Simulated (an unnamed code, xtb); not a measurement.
## C4H3BN2S: 6 structures ranked

6 gas-phase structures of C4H3BN2S, from a drawn sample of its isomers (lower ones may exist). Each was relaxed with GFN2-xTB:

A. `Bc1cnc(C#N)s1`, a singlet
B. `Bc1scnc1C#N`, a singlet
C. `Bc1csc(C#N)n1`, a singlet
D. `Bc1ncc(C#N)s1`, a singlet
E. `Bc1nc(C#N)cs1`, a singlet
F. `Bc1ncsc1C#N`, a singlet

Task: Estimate their order in r2SCAN-D4/def2-SVP energy at these geometries, lowest first.

Result: Calculated order at r2SCAN-D4/def2-SVP: B (0.000), A (0.031), D (0.089), E (0.133), F (0.202), C (0.262) eV. Less than 1 kcal/mol parts B and A, so the order within that pair means little.

Energies above the lowest of each column, in eV; the last columns are at PBE-D3(BJ)/def2-SVP geometries:

```tsv
structure	GFN2-xTB	HF/STO-3G	r2SCAN-D4/def2-SVP	PBE-D3(BJ)/def2-SVP	CCSD(T)/def2-SVP + ΔMP2/def2-TZVPP
B	0.000	0.000	0.000	0.000	0.000
A	0.018	0.092	0.031	0.016	0.072
D	0.013	0.175	0.089	0.064	0.149
E	0.074	0.132	0.133	0.111	0.131
F	0.045	0.129	0.202	0.182	0.222
C	0.125	0.172	0.262	0.228	0.268
```

Every level run on B puts it lowest or level with the lowest. CCSD(T)/def2-SVP + ΔMP2/def2-TZVPP orders those it was run on as B (0.000), A (0.072), E (0.131), D (0.149), F (0.222), C (0.268) eV. Less than 1 kcal/mol parts E and D, so the order within that pair means little. Flexible structures stand in one conformer each, not always the lowest. ΔMP2 is the change of the MP2 energy from the smaller to the larger basis.

Over these structures GFN2-xTB departs from r2SCAN-D4/def2-SVP by 0.050 eV on average once a common shift is removed. The r2SCAN-D4/def2-SVP energy: about 6.5 s on a shared host (unnamed code).
